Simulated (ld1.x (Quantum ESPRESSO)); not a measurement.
# Pseudopotential generation for Sr: RRKJ, PBE, scalar-relativistic.

The input file (ld1.x (Quantum ESPRESSO) 7.5):

```
&input
   title='Sr', zed=38., rel=1, dft='PBE', iswitch=3,
   config='[Kr] 4d0 5s2 5p0',
   nld=3, rlderiv=3.70, eminld=-5.0, emaxld=5.0, deld=0.02
 /
 &inputp
   pseudotype=2, tm=.false., rho0=0.005, lloc=0,
   nlcc=.false.,
   file_pseudopw='Sr.UPF', file_wfcaegen='ae.wfc', file_wfcncgen='nc.wfc', file_beta='beta', file_chi='chi'
 /
3
4P  2  1   6.00   0.00  1.40  1.40  0.0
4D  3  2   0.00   0.00  3.40  3.40  0.0
4S  1  0   2.00   0.00  2.15  2.15  0.0
 &test
   configts(1)='4s2 4p6 4d0 5s2 5p0'
 /
```

Command:

```bash
ld1.x < Sr.in > Sr.out
```

Output (shortened: banner, matrices, multipoles, cross overlaps and the repeated all-electron block are left out):

```
Program LD1 v.7.5
     --------------------------- All-electron run ----------------------------

     Sr
     scalar relativistic calculation

     atomic number is 38.00
     dft =PBE   lsd =0 sic =0 latt =0  beta=0.20 tr2=1.0E-14
     Exchange-correlation= PBE
                           (   1   4   3   4   0   0   0)
     mesh =1221 r(mesh) = 100.72700 a.u. xmin = -7.00 dx = 0.01250
     1 Ry =  13.60569312 eV, c = 137.03599908

     n l     nl                  e(Ry)          e(Ha)          e(eV)
     1 0     1S 1( 2.00)     -1171.3786      -585.6893    -15937.4181
     2 0     2S 1( 2.00)      -158.6122       -79.3061     -2158.0285
     2 1     2P 1( 6.00)      -140.9331       -70.4665     -1917.4921
     3 0     3S 1( 2.00)       -24.5324       -12.2662      -333.7798
     3 1     3P 1( 6.00)       -18.8270        -9.4135      -256.1538
     4 0     4S 1( 2.00)        -3.0061        -1.5030       -40.9001
     4 1     4P 1( 6.00)        -1.6774        -0.8387       -22.8219
     3 2     3D 1(10.00)        -9.4090        -4.7045      -128.0157
     4 2     4D 1( 0.00)        -0.0942        -0.0471        -1.2814
     5 0     5S 1( 2.00)        -0.2592        -0.1296        -3.5260
     5 1     5P 1( 0.00)        -0.0944        -0.0472        -1.2843

     final scf error:  6.2E-15 reached in  32 iterations

     Etot =   -6358.990249 Ry,   -3179.495124 Ha,  -86518.469900 eV

     Ekin =    6521.055645 Ry,    3260.527822 Ha,   88723.481941 eV
     Encl =  -15314.343636 Ry,   -7657.171818 Ha, -208362.259894 eV
     Eh   =    2644.142363 Ry,    1322.071181 Ha,   35975.389561 eV
     Exc  =    -209.844620 Ry,    -104.922310 Ha,   -2855.081508 eV

     normalization and overlap integrals

     s(1S/1S) =  1.000000  <r> =   0.0392  <r2> =    0.0021  r(max) =   0.0257
     s(2S/2S) =  1.000000  <r> =   0.1725  <r2> =    0.0351  r(max) =   0.1459
     s(2P/2P) =  1.000000  <r> =   0.1504  <r2> =    0.0277  r(max) =   0.1165
     s(3S/3S) =  1.000000  <r> =   0.4920  <r2> =    0.2779  r(max) =   0.4382
     s(3P/3P) =  1.000000  <r> =   0.4985  <r2> =    0.2901  r(max) =   0.4328
     s(4S/4S) =  1.000000  <r> =   1.3570  <r2> =    2.0936  r(max) =   1.1911
     s(4P/4P) =  1.000000  <r> =   1.5674  <r2> =    2.8342  r(max) =   1.3330
     s(3D/3D) =  1.000000  <r> =   0.4983  <r2> =    0.3028  r(max) =   0.3772
     s(4D/4D) =  1.000000  <r> =   3.5366  <r2> =   16.3130  r(max) =   2.1168
     s(5S/5S) =  1.000000  <r> =   4.3329  <r2> =   21.4037  r(max) =   3.7151
     s(5P/5P) =  1.000000  <r> =   5.9219  <r2> =   40.4549  r(max) =   4.8303

     ------------------------ End of All-electron run ------------------------

     --------------------- Generating NC pseudopotential ---------------------

      Generating local pot.: lloc=0, matching radius rcloc =   2.1500

      Wfc   4P  rcut= 1.401  Estimated cut-off energy=       88.89 Ry
      This function has    0 nodes for 0 < r <    1.401

      Wfc   4D  rcut= 3.362  Estimated cut-off energy=       20.51 Ry
      This function has    0 nodes for 0 < r <    3.362

     ------------------- End of pseudopotential generation -------------------

     Computing logarithmic derivative in   3.69206

       Warning: n=3, l=1 expected 1 nodes, found 2
       Setting wfc to zero for this iteration
       (This warning will only be printed once per wavefunction)

     Computing logarithmic derivative in   3.69206
     Computing the partial wave expansion
       no projector for channel:   0
     R is outside the sphere for l=    1 j= 0.00
     R is outside the sphere for l=    2 j= 0.00

     ---------------------- Testing the pseudopotential ----------------------

     Sr
     scalar relativistic calculation

     atomic number is 38.00   valence charge is 10.00
     dft =PBE   lsd =0 sic =0 latt =0  beta=0.20 tr2=1.0E-14
     mesh =1221 r(mesh) = 100.72700 xmin = -7.00 dx = 0.01250

     n l     nl             e AE (Ry)        e PS (Ry)    De AE-PS (Ry)
     1 0     4S   1( 2.00)       -3.00610       -3.00610       -0.00000
     2 1     4P   1( 6.00)       -1.67738       -1.67738        0.00000
     3 2     4D   1( 0.00)       -0.09418       -0.09418        0.00000
     2 0     5S   1( 2.00)       -0.25916       -0.29880        0.03965  !
     3 1     5P   1( 0.00)       -0.09440       -0.09440        0.00000

     eps = 8.2E-15  iter = 27

     Etot =   -6358.990249 Ry,   -3179.495124 Ha,  -86518.469900 eV
     Etotps =   -62.662955 Ry,     -31.331477 Ha,    -852.572930 eV

     Ekin =      17.867483 Ry,       8.933742 Ha,     243.099495 eV
     Encl =    -118.881676 Ry,     -59.440838 Ha,   -1617.467607 eV
     Ehrt =      48.497754 Ry,      24.248877 Ha,     659.845552 eV
     Ecxc =      -8.459044 Ry,      -4.229522 Ha,    -115.091159 eV
     Epseu=      -1.687471 Ry,      -0.843735 Ha,     -22.959212 eV

     ---------------------- End of pseudopotential test ----------------------
```

Generation and configuration tests took about 1.5 s on one core of a shared server CPU.
